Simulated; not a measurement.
All-electron atom: No XXXIII in [Xe] 4f14 5d2 (the NIST ground configuration).

Method: Dirac Kohn-Sham, PBE, spin-unpolarised, spherical densities, point nucleus; open shells are shared between the two j in proportion to 2j + 1; computed with a radial shooting solver on a logarithmic mesh with Libxc functionals.

Energy parts (eV):
| part | energy |
|---|---|
| total | -989520.98 |
| kinetic | 1308544.25 |
| electron-nucleus | -2574488.62 |
| Hartree | 291212.68 |
| exchange-correlation | -14789.29 |

Orbitals (lengths in bohr, moments of r in powers of bohr; <r^-3> diverges for s and p1/2):
| orbital | occ. | eigenvalue (eV) | <r^-3> |
|---|---|---|---|
| 1s1/2 | 2 | -150980.4 | - |
| 2s1/2 | 2 | -30157.48 | - |
| 2p1/2 | 2 | -29181.88 | - |
| 2p3/2 | 4 | -22681.29 | 51770 |
| 3s1/2 | 2 | -8561.131 | - |
| 3p1/2 | 2 | -8123.649 | - |
| 3p3/2 | 4 | -6581.593 | 13490 |
| 3d3/2 | 4 | -5929.741 | 2426 |
| 3d5/2 | 6 | -5638.664 | 1745 |
| 4s1/2 | 2 | -2981.155 | - |
| 4p1/2 | 2 | -2779.111 | - |
| 4p3/2 | 4 | -2350.060 | 3839 |
| 4d3/2 | 4 | -2042.011 | 666.6 |
| 4d5/2 | 6 | -1966.117 | 465.3 |
| 4f5/2 | 6 | -1562.215 | 123.5 |
| 4f7/2 | 8 | -1540.432 | 114.0 |
| 5s1/2 | 2 | -1347.331 | - |
| 5p1/2 | 2 | -1259.116 | - |
| 5p3/2 | 4 | -1124.728 | 1243 |
| 5d3/2 | 0.8 | -991.8601 | 207.4 |
| 5d5/2 | 1.2 | -968.3624 | 146.1 |

The highest occupied level is 5d5/2 at -968.36 eV. For comparison, the ionisation energy in NIST's Atomic Spectra Database is 1010 eV (theoretical). In exact Kohn-Sham theory the highest level is minus the ionisation energy, but local and semilocal functionals leave it too shallow, through self-interaction and a potential that decays too fast; potentials with the right tail come closer. The density falls to 0.001 e/bohr^3 at r = 1.38 bohr.

Beside tabulated values, note that spin-unpolarised runs miss the spin-polarisation part of the exchange energy of open shells.

Cost: the run behind this needed 0.17 s (wall time) on one thread (processor not recorded).
